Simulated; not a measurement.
An input meant for C₆H₆CoN₆³⁺, that is [Co(CNH)6]2+ with one electron fewer (charge 3, singlet).

```yaml
crystal:
  periodic: [false, false, false]
  atoms:
    - {symbol: Co, position_ang: [-0.001456, -0.000738, 0.000513]}
    - {symbol: C, position_ang: [-0.010442, -0.004261, 1.884109]}
    - {symbol: N, position_ang: [-0.016815, -0.007354, 3.045872]}
    - {symbol: H, position_ang: [-0.022304, -0.010108, 4.060087]}
    - {symbol: C, position_ang: [0.005797, 0.003661, -1.883056]}
    - {symbol: N, position_ang: [0.009491, 0.007019, -3.044833]}
    - {symbol: H, position_ang: [0.012792, 0.009626, -4.059054]}
    - {symbol: C, position_ang: [1.882096, -0.004640, 0.008920]}
    - {symbol: N, position_ang: [3.043869, -0.007326, 0.014272]}
    - {symbol: H, position_ang: [4.058083, -0.009872, 0.019102]}
    - {symbol: C, position_ang: [-1.885093, 0.004346, -0.007330]}
    - {symbol: N, position_ang: [-3.046857, 0.007693, -0.011849]}
    - {symbol: H, position_ang: [-4.061075, 0.010505, -0.015966]}
    - {symbol: C, position_ang: [0.004816, 2.189056, 0.003317]}
    - {symbol: N, position_ang: [0.011170, 3.352504, 0.001476]}
    - {symbol: H, position_ang: [0.016103, 4.367364, 0.000308]}
    - {symbol: C, position_ang: [-0.004179, -2.188566, -0.003523]}
    - {symbol: N, position_ang: [0.000444, -3.352018, -0.005397]}
    - {symbol: H, position_ang: [0.003558, -4.366883, -0.006977]}
basis:
  gaussian: {orbitals: ANO-RCC-VTZP, fitting: {mean_field: def2-universal-jkfit}}
total_charge: 3
hamiltonian: {xc: {name: HF}}
correlation: {method: mp2, frozen_orbitals: {Co: 9}}
scf: {omitted_lower_state_checks: [starts]}
```

```sh
$ dft run in.yaml --threads 2 --pin off --events-out ev --progress --plain --max-ram 22528MiB --backend cuda --devices 0, --max-vram 18GiB
```

Predict how the program answers.

The program refused the input. Frozen orbitals are typed for one element alone, and the program wants a count for each (the count typed has to fit that element's core, too).
```
Functional definition: HF
  name "HF"
  cite "Fock, Z. Phys. 61, 126 (1930) doi:10.1007/BF01340294"
  parent pbe
  exchange = exact_x
  correlation = 0
these checks for a lower state are left out or cut short: starts
Error: "frozen_orbitals" has no count for C
```

Run time: the run behind this (19 atoms in its input) lasted 0.86 s of wall time on one NVIDIA H100 GPU, with 2 threads of AMD EPYC 7R13. The host and GPU were shared, so the time is rough. The program was a development build.
